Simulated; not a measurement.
Results of a calculation; reference values are marked as such.
Species: Yb+. Configuration: [Xe] 4f14 6s1. Level of theory: scalar-relativistic Kohn-Sham, exchange-only B88, spin-polarised, spherical densities, point nucleus; open shells are filled with parallel spins first (spin-orbit coupling, left out, can overturn this in heavy ions) (a radial shooting solver on a logarithmic mesh with Libxc functionals).

X-ray form factor f0, the Fourier transform of the density (f0(0) = 69):

sin(theta)/lambda (1/angstrom)  f0 (electrons)
0.05                                    68.095
0.1                                     65.765
0.15                                    62.680
0.2                                     59.269
0.25                                    55.749
0.3                                     52.276
0.4                                     45.883
0.5                                     40.459
0.6                                     35.902
0.8                                     28.697
1                                       23.474
1.25                                    19.170
1.5                                     16.505
2                                       13.008

The run behind this took 0.36 s of wall time on one thread (processor not recorded).
